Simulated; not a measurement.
The gradient vanishes at this geometry of ZnH2 (point group D∞h).

```xyz
3

Zn     0.0000     0.0000     0.0000
H      0.2471    -1.4979     0.0878
H     -0.2471     1.4979    -0.0878
```
Charge 0, spin multiplicity 1.

**Question.** Minimum or saddle, according to frozen-core MP2/def2-TZVP, restricted?

**Answer.** Minimum. Modes (cm⁻¹): 633, 633, 1943, 1982. No other multiplicity that converged ends lower. Frozen core orbitals: 5, fewer than the noble-gas cores hold.
